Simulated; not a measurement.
Reaction (atomization): `O=CSB[SiH3]` → B• + C• + 5 H• + O• + S• + Si•

Program: an electronic-structure code. Geometries: PBE0-D4/def2-TZVP. ΔE: electronic, gas phase. CBS: MP2 limit from def2 TZ/QZ plus the TZ coupled-cluster correction, frozen cores. This one scheme is used for every species, atoms too. Functionals use def2-TZVPP. B3LYP here is the variant with VWN-RPA as its local correlation; programs differ in this. Open shells (•) are unrestricted, without spin–orbit coupling. Spin–orbit coupling would lower the free atoms: a little for B, C, O, S, Si. One conformer a species, not always the lowest.

`O=CSB[SiH3]`:

Z-matrix (Å, degrees):
```
Si
B 1 2.013
H 1 1.489 2 107.4
H 1 1.489 2 107.4 3 -116.3
H 1 1.488 2 117.4 3 121.9
S 2 1.766 1 132.3 3 -121.8
H 2 1.196 1 116.0 3 58.2
C 6 1.801 2 104.4 1 -0.0
O 8 1.188 6 122.3 2 179.9
H 8 1.104 6 113.2 2 -0.1
```

```json
{"level": "PBE-D4", "ΔE (kJ/mol)": "3624.6", "difference from CCSD(T)/CBS": "106.5"}
{"level": "r2SCAN-D4", "ΔE (kJ/mol)": "3565.5", "difference from CCSD(T)/CBS": "47.4"}
{"level": "PBE0-D4", "ΔE (kJ/mol)": "3542.4", "difference from CCSD(T)/CBS": "24.3"}
{"level": "B3LYP-D4", "ΔE (kJ/mol)": "3534.8", "difference from CCSD(T)/CBS": "16.7"}
{"level": "ωB97X-V", "ΔE (kJ/mol)": "3550.1", "difference from CCSD(T)/CBS": "32.0"}
{"level": "ωB97M-V", "ΔE (kJ/mol)": "3544.4", "difference from CCSD(T)/CBS": "26.3"}
{"level": "B2PLYP", "ΔE (kJ/mol)": "3490.1", "difference from CCSD(T)/CBS": "-28.0"}
{"level": "PBE", "ΔE (kJ/mol)": "3601.6", "difference from CCSD(T)/CBS": "83.5"}
{"level": "r2SCAN", "ΔE (kJ/mol)": "3559.9", "difference from CCSD(T)/CBS": "41.8"}
{"level": "PBE0", "ΔE (kJ/mol)": "3522.8", "difference from CCSD(T)/CBS": "4.7"}
{"level": "B3LYP", "ΔE (kJ/mol)": "3497.4", "difference from CCSD(T)/CBS": "-20.7"}
{"level": "HF/def2-TZVPP", "ΔE (kJ/mol)": "2537.3", "difference from CCSD(T)/CBS": "-980.8"}
{"level": "MP2/def2-TZVPP", "ΔE (kJ/mol)": "3486.6", "difference from CCSD(T)/CBS": "-31.5"}
{"level": "SCS-MP2/def2-TZVPP", "ΔE (kJ/mol)": "3468.1", "difference from CCSD(T)/CBS": "-50.0"}
{"level": "CCSD/def2-TZVPP", "ΔE (kJ/mol)": "3355.9", "difference from CCSD(T)/CBS": "-162.2"}
{"level": "CCSD(T)/def2-TZVPP", "ΔE (kJ/mol)": "3422.8", "difference from CCSD(T)/CBS": "-95.3"}
{"level": "HF/def2-QZVPP", "ΔE (kJ/mol)": "2541.6", "difference from CCSD(T)/CBS": "-976.5"}
{"level": "MP2/def2-QZVPP", "ΔE (kJ/mol)": "3542.8", "difference from CCSD(T)/CBS": "24.7"}
{"level": "SCS-MP2/def2-QZVPP", "ΔE (kJ/mol)": "3531.0", "difference from CCSD(T)/CBS": "12.9"}
{"level": "HF/CBS(def2)", "ΔE (kJ/mol)": "2542.3", "difference from CCSD(T)/CBS": "-975.8"}
{"level": "MP2/CBS(def2)", "ΔE (kJ/mol)": "3581.9", "difference from CCSD(T)/CBS": "63.8"}
{"level": "CCSD/CBS(def2)", "ΔE (kJ/mol)": "3451.2", "difference from CCSD(T)/CBS": "-66.9"}
{"level": "CCSD(T)/CBS", "ΔE (kJ/mol)": "3518.1", "difference from CCSD(T)/CBS": "0"}
```

Largest T1 diagnostic among the species: 0.017.

In def2-TZVPP, CCSD(T) changes the Hartree–Fock value by +885.5 kJ/mol (the triples alone add +66.9 kJ/mol) and MP2 changes it by +949.3 kJ/mol; breaking electron pairs costs correlation energy, which Hartree–Fock lacks. The D4 term adds +37.4 kJ/mol with B3LYP and +19.6 kJ/mol with PBE0; it sums over pairs of atoms, weighted by their polarisabilities, and B3LYP, whose exchange is more repulsive, gets the larger term.

For atomizations the MP2-based limit and the directly extrapolated one differ by several kJ/mol either way, and by 10 to 25 for some Ge, Se and Sn compounds, so smaller differences from it don't rank the levels.

Wall times of runs on species here (10 atoms): PBE-D4/def2-TZVPP single point, 1.3 s; r2SCAN-D4/def2-TZVPP single point, 2.1 s; B3LYP-D4/def2-TZVPP single point, 2.3 s; wB97M-V/def2-TZVPP single point, 4.7 s; MP2/def2-QZVPP single point, 9.5 s; CCSD(T)/def2-TZVPP single point, 41 s. They ran on 4 threads of AMD EPYC 9R45. The hosts were shared, and the program was a development build.
